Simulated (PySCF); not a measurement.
Identify the unknown among the candidates.

All candidates are C7H14SSi.

* Polarisability: 124.9 au [wB97X-D/def2-SVPD]
* NMR, other nuclei: isotropic shieldings of nuclei other than C and H, by class: 403 (1 Si), 629 (1 S) ppm [GIAO PBE0/pcSseg-1]
* Rotational structure: rotational constants A, B, C: 2.735, 0.662, 0.605 GHz [PBE0-D3(BJ)/def2-SVP]
* UV, strongest line: among the 10 lowest singlet transitions: S10 at 8.05 eV (154 nm, f = 0.142) [TDDFT wB97X-D/def2-SVPD]
* Valence photoelectron: vertical ionisation energy: 8.81 eV [ΔSCF wB97X-D/def2-SVPD]
* 13C NMR: chemical shifts (computed TMS as zero) by class: 42.2 (2 C), 41.4 (1 C), 39.8 (1 C), 36.0 (2 C), 28.1 (1 C) ppm [GIAO PBE0/pcSseg-1]

The electronic properties come from PySCF, for the isolated species, density fitting. Levels stand in brackets. Isolated species at its PBE0-D3(BJ)/def2-SVP geometry (one conformer only). NMR classes are plain means over equivalent atoms (diastereotopic ones count apart unless rotation or inversion swaps them), as if these changed places fast.

Question: Which candidate is it?
A. `C#C[SiH2]SCC(C)(C)C`
B. `[SiH3]S[C@H]1C[C@H]2C[C@H](C2)C1`
C. `[SiH3]SC1=CCCCCC1`
D. `[SiH3]S[C@@H]1CC12CCCC2`
E. `[SiH3]S[C@@H]1C[C@H]2CCC[C@H]21`

Answer: B. It is `[SiH3]S[C@H]1C[C@H]2C[C@H](C2)C1`. Numbering: `[SiH3:1][S:2][C@H:3]1[CH2:4][C@H:5]2[CH2:6][C@H:7]([CH2:8]2)[CH2:9]1`. Its formula, C7H14SSi, gives 2 degrees of unsaturation: 2 rings and 0 π bonds in the structure found. 7 carbons fall into 5 classes; from least to most shielded: ring CH2 carbon [C4/C9] (42.2 ppm, 2 C), four-membered-ring carbon [C6] (41.4 ppm), ring sp3 carbon bound to sulfur [C3] (39.8 ppm), sp3 carbon at a ring junction [C5/C7] (36.0 ppm, 2 C), four-membered-ring carbon [C8] (28.1 ppm). The other shieldings belong to: 403 ppm, SiH3 silicon [Si1]; 629 ppm, sulfur bonded to C and Si [S2]. The first electron is taken from the HOMO, whose largest Löwdin shares are 0.67 on the sulfur bonded to C and Si, 0.09 on the SiH3 silicon and 0.09 on the sp3 carbon bound to sulfur. The optimised geometry has point group C1 and is an asymmetric top.

The others, at the same levels:
- `C#C[SiH2]SCC(C)(C)C` fails: its computed 13C shifts are 105.1 (1 C), 84.8 (1 C), 47.9 (1 C), 32.4 (1 C), 30.4 (3 C) ppm, strongest line among the 10 lowest singlet transitions is S10 at 7.72 eV (160 nm, f = 0.213) (against S10 at 8.05 eV) and static isotropic polarisability is 130.7 au (against 124.9 au).
- `[SiH3]SC1=CCCCCC1` fails: it has 7 carbon classes against 5; its computed 13C shifts are 152.9 (1 C), 145.7 (1 C), 41.6 (1 C), 35.9 (1 C), 32.3 (1 C), 28.1 (1 C), 27.7 (1 C) ppm, vertical ionisation energy is 8.58 eV (against 8.81 eV) and strongest line among the 10 lowest singlet transitions is S3 at 6.20 eV (200 nm, f = 0.291) (against S10 at 8.05 eV).
- `[SiH3]S[C@@H]1C[C@H]2CCC[C@H]21` fails: it has 7 carbon classes against 5; its computed 13C shifts are 51.5 (1 C), 43.3 (1 C), 35.9 (1 C), 35.4 (1 C), 34.7 (1 C), 34.6 (1 C), 27.0 (1 C) ppm and rotational constant A is 2.370 GHz (against 2.735 GHz).
- `[SiH3]S[C@@H]1CC12CCCC2` fails: it has 7 carbon classes against 5; its computed 13C shifts are 40.3 (1 C), 32.0 (1 C), 30.7 (1 C), 29.4 (1 C), 28.2 (1 C), 27.8 (1 C), 19.6 (1 C) ppm, strongest line among the 10 lowest singlet transitions is S8 at 7.63 eV (162 nm, f = 0.129) (against S10 at 8.05 eV) and rotational constant A is 1.666 GHz (against 2.735 GHz).

Each candidate is one conformer, not necessarily the lowest. Dipoles, sizes and rotational constants follow the conformer. The torsions of the flexible species, by atom-mapped SMILES:
- `[CH:1]#[C:2][SiH2:3][S:4][CH2:5][C:6]([CH3:7])([CH3:8])[CH3:9]`: C2–Si3–S4–C5 59°, Si3–S4–C5–C6 -173°, S4–C5–C6–C7 -179°

The conformers of `[SiH3]S[C@H]1C[C@H]2C[C@H](C2)C1`, `[SiH3]SC1=CCCCCC1`, `[SiH3]S[C@@H]1C[C@H]2CCC[C@H]21` and `[SiH3]S[C@@H]1CC12CCCC2` aren't listed.

Wall times with 23 atoms in the input: PBE0/pcSseg-1 NMR shielding (5 runs), 44 s to 2.2 min each; PBE0-D3(BJ)/def2-SVP geometry optimisation (3 runs), 2.2 to 7.3 min each; TDDFT wB97X-D/def2-SVPD (4 runs), 2.9 to 12 min each. They ran on one thread of various Arm Neoverse processors. Each time covers all that its run computed. The hosts were shared with other jobs.
